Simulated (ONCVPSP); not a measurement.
**Plane-wave convergence, ONCV potential for Th**

```
Element                 : thorium (Th)
Generator               : ONCVPSP 4.0.1
Type                    : optimised norm-conserving Vanderbilt (ONCV)
Functional              : PBE
Relativity              : fully relativistic
Frozen core             : [Xe] 4f14
Valence charge          : 22
Reference configuration : 5d10 6s2 6p6 6d2 7s2
Partial waves           : 6s+7s: rc 2.46 bohr, ncon 3, nbas 7, qcut 6 1/bohr, 2 projectors; 6p: rc 2.56 bohr, ncon 4, nbas 7, qcut 6.5 1/bohr, 2 projectors, debl 2.7 Ha; 5d+6d: rc 1.56 bohr, ncon 3, nbas 8, qcut 11.7 1/bohr, 2 projectors; f scattering state at 0.02 Ha: rc 2.70 bohr, ncon 4, nbas 7, qcut 4.5 1/bohr, 1 projector
Local potential         : polynomial inside 1.40 bohr (lpopt 1, dvloc0 3 Ha)
Core correction         : Teter function, fcfact 4.5, rcfact 1.1
```

Open shells are filled in proportion to 2j + 1.

In the f channel the program set the typed energies aside and used -0.125 Ha (j = l + 1/2; the other j can differ).

Question: For each optimised wave give the share of its norm inside rc, the residual kinetic energy above qcut (Ha) and the cutoffs (Ha) for errors of 10, 1, 0.1 and 0.01 mHa per electron.

Answer:

```tsv
wave	norm inside rc	residual KE	10 mHa	1 mHa	0.1 mHa	0.01 mHa
6s	0.957	8.7e-08	8.5	11.2	13.2	15.1
7s	0.087	3.4e-08	7.0	10.2	12.6	14.5
6p j=3/2	0.838	5.7e-08	8.2	11.6	14.2	16.4
p projector 2 j=3/2	0.129	1.6e-07	9.7	13.2	15.9	18.0
6p j=1/2	0.919	5.8e-08	6.7	11.3	14.1	16.4
p projector 2 j=1/2	0.150	2.7e-07	8.9	13.3	16.1	18.3
5d j=5/2	0.956	1.4e-09	32.5	39.9	46.2	52.0
6d j=5/2	0.053	1.4e-10	25.4	34.0	41.6	48.0
5d j=3/2	0.965	1.3e-09	34.0	41.6	48.0	53.6
6d j=3/2	0.065	4.3e-10	27.2	36.2	43.8	50.5
f projector 1 j=7/2	0.902	2.0e-02	13.0	26.4	32.3	49.2
f projector 1 j=5/2	0.915	2.1e-02	13.6	26.5	33.2	49.7
```

The occupied waves need 42 Ha and 48 Ha for 1 and 0.1 mHa. Note: no bound ghost flagged; GHOST(+) flagged for s at 31.8 eV, p3/2 at 134.9 eV.

Cost: the ONCVPSP run behind this took 8 s of wall time on one thread (processor not recorded).
